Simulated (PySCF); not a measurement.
Compounds:

A. SMILES COB(C=C=C)OC
B. SMILES B1OC[C@@H](C2CC2)O1
C. `CO[SiH2]OCC(=O)N(C)C`
D. `OB(O)[C@@]12CC[C@@H]1C2`

Spectrum 1. 13C{1H} NMR (computed): δ 85.1 (CH), 73.2 (CH2), 18.8 (CH), 5.4 (CH2), 3.4 (CH2).

Spectrum 2. 13C{1H} NMR (computed): δ 176.8 (C), 64.8 (CH2), 52.3 (CH3), 34.2 (CH3), 34.2 (CH3).

Spectrum 3. 13C{1H} NMR (computed): δ 235.4 (C), 78.6 (CH), 73.4 (CH2), 52.0 (CH3).

Spectrum 4. 13C{1H} NMR (computed): δ 24.5 (CH2), 24.4 (CH2), 23.8 (CH2), 23.7 (CH), 11.2 (C).

Computed data (PySCF 2.14): PBE0-D3(BJ)/def2-SVP geometry, σ from GIAO-PBE0/pcSseg-1, J: B3LYP/pcJ-1 (spin–dipole term left out of most H,H and C,H couplings). Single conformer, no solvent model, rapidly exchanging positions averaged, non-relativistic.

Referencing at the same level of theory: TMS for 13C (σ = 184.41 ppm). Carbons bonded to boron are broad in practice. Shifts are as computed. Against solution values, carbons near 30 ppm lie about +2 ppm off and those near 130 ppm about +5 ppm. Of 1313 compounds with measured shifts, 239 miss one by over three times the rms of a fit or turn the order of signals round; such compounds aren't used in these exercises. Groups on amide-type nitrogens are kept apart (slow C–N rotation).

Match each spectrum to its structure.

Answers

1–B, 2–C, 3–A, 4–D.

- Spectrum 1 (B): 5 13C signals; δC 85.1 is an sp3 CH bonded to O; δC 73.2 is an sp3 CH2 bonded to O.
- Spectrum 2 (C): 5 13C signals; δC 176.8 is an amide carbonyl carbon; δC 64.8 is an sp3 CH2 bonded to O, α to a carbonyl.
- Spectrum 3 (A): 4 13C signals; δC 235.4 is a central carbon of an allene; δC 52.0 is a methyl carbon bonded to O.
- Spectrum 4 (D): 5 13C signals; δC 24.5 is a three-membered-ring carbon; δC 24.4 is an sp3 CH2 in a ring.

Wall times: PBE0/pcSseg-1 NMR shielding (4 runs, 17 to 23 atoms), 21 to 57 s each; B3LYP/pcJ-1 indirect spin-spin coupling (3 runs, 17 atoms), 81 s to 2.7 min each. They ran on one thread of various Arm Neoverse processors. The times give a sense of scale, and aren't a controlled comparison. The hosts were shared with other jobs.
